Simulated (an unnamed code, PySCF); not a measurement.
Gas-phase reaction (SMILES): COB(OC)OC + 6 [H][H] (H2) → B (BH3) + 3 C (CH4) + 3 O (H2O); energy of full hydrogenation.

Each molecule is optimised on its own at B3LYP-D3(BJ)/def2-TZVP (unnamed code), one conformer each, not searched for the lowest. Valence correlation only, unless marked. No spin-orbit coupling. Non-relativistic. Basis-set limits of correlation are two-point, X^-3; Hartree-Fock from the larger set. The bracket is a focal-point correction in the basis named. Thermal terms are rigid-rotor harmonic-oscillator values from B3LYP-D3(BJ) frequencies (unnamed code or PySCF) at 298.15 K and 1 atm. 1 Eh = 627.5095 kcal/mol.

```
species      E, RI-MP2/CBS(cc-pVTZ,cc-pVQZ)+[CCSD(T)-MP2]/cc-pVDZ (unnamed code) (Eh)  E, PBE0-D4/def2-TZVPD (unnamed code + dftd4) (Eh)  H - E (Eh)  G - E (Eh)
-----------  ------------------------------------------------------------------  -------------------------------------------  ----------  ----------
COB(OC)OC                                                            -370.00196                                   -370.11782     0.14320     0.09826
[H][H] (H2)                                                            -1.17591                                     -1.16831     0.01336    -0.00144
B (BH3)                                                               -26.55310                                    -26.56634     0.03008     0.00872
C (CH4)                                                               -40.46197                                    -40.47492     0.04840     0.02728
O (H2O)                                                               -76.37565                                    -76.38102     0.02495     0.00353
```

Q: Work out ΔE and ΔH, ΔG, ΔS and the equilibrium constant at 298.15 K at the first level, then ΔH at the second.

A: 
1. ΔE = [(-26.55310) + 3×(-40.46197) + 3×(-76.37565)] - [(-370.00196) + 6×(-1.17591)] = -0.00854 Eh = -5.4 kcal/mol at RI-MP2/CBS(cc-pVTZ,cc-pVQZ)+[CCSD(T)-MP2]/cc-pVDZ.
2. The terms H - E add up to 0.02677 Eh, so ΔH = (-0.00854 + (0.02677))×627.5095 = 11.4 kcal/mol.
3. The terms G - E add up to 0.01153 Eh, so ΔG = 1.9 kcal/mol, and ΔS = (0.02677 - (0.01153))×627509.5/298.15 = 32.1 cal/(mol K).
4. log10 K = -ΔG/(RT ln 10) = -1.4, with RT ln 10 = 1.3642 kcal/mol.
5. With ΔH and ΔS taken as constant, ΔG changes sign near ΔH/ΔS = 360 K, a rough figure that leaves out heat capacities.
6. At PBE0-D4/def2-TZVPD the same steps give ΔE = -4.1 and ΔH = 12.7 kcal/mol, a shift of +1.3 from the first level.
7. These values are not checked against measurement here, since the tables used lack a sound gas-phase enthalpy of formation for at least one species.
